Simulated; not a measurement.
Mt103+, 6 electrons, occupied as [He] 2s2 2p2 (the NIST ground configuration).

All-electron calculation, Dirac Kohn-Sham, PBE, spin-unpolarised, spherical densities, finite nucleus; open shells fill j = l - 1/2 first; Fermi nuclear charge, rms radius 6.02 fm (estimated from 0.836 A^(1/3) + 0.57 fm). Program: a radial shooting solver on a logarithmic mesh with Libxc functionals.

Energy parts (eV):
total: -597743.64
kinetic: 982186.04
electron-nucleus: -1593817.73
Hartree: 18756.87
exchange-correlation: -4868.82

Orbitals (lengths in bohr, moments of r in powers of bohr):
[
 {"orbital": "1s1/2", "occ.": "2", "eigenvalue (eV)": "-192665.1", "<r^2>": "0.0001544", "<r^4>": "7.350e-08", "<1/r>": "173.9", "small-component weight": "1.92e-01"},
 {"orbital": "2s1/2", "occ.": "2", "eigenvalue (eV)": "-49000.24", "<r^2>": "0.002108", "<r^4>": "8.153e-06", "<1/r>": "47.36", "small-component weight": "4.90e-02"},
 {"orbital": "2p1/2", "occ.": "2", "eigenvalue (eV)": "-48497.35", "<r^2>": "0.001358", "<r^4>": "4.204e-06", "<1/r>": "47.74", "small-component weight": "4.92e-02"},
 {"orbital": "2p3/2", "occ.": "0", "eigenvalue (eV)": "-38607.89", "<r^2>": "0.002394", "<r^4>": "0.00001111", "<1/r>": "28.71", "small-component weight": "3.88e-02"}
]

The highest occupied level is 2p1/2 at -48497 eV. The electron density at the nucleus is 2.531e+07 e/bohr^3.

The calculation behind this needed 0.02 s of wall time on one thread (processor not recorded).
